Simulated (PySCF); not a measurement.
F₃Ti (SMILES [F][Ti]([F])[F]), doublet, at a GFN2-xTB geometry (such geometries of metal compounds can be far from the true shape).

Input for PySCF:
```python
from pyscf import gto, scf

mol = gto.M(
    atom='''
Ti    0.00000000   -0.00000000   -0.00000000
F    -1.44890707   -0.87306393    0.07165357
F     0.02042256    1.55241999   -0.67548625
F     1.42848452   -0.67935606    0.60383267
''',
    basis='sto-3g',
    spin=1,
    verbose=4,
)

mf = scf.UHF(mol)
mf.kernel()
mf.analyze()
```

Q: Estimate the dipole moment that HF/STO-3G in PySCF returns for this input.

A: 0.00 D

Q: Predict the number of basis functions from HF/STO-3G.

A: 33

Q: What is the computed HOMO energy (HF/STO-3G)?

A: -5.42 eV

These values belong to the state on which the SCF converged, which isn't shown to be the lowest.
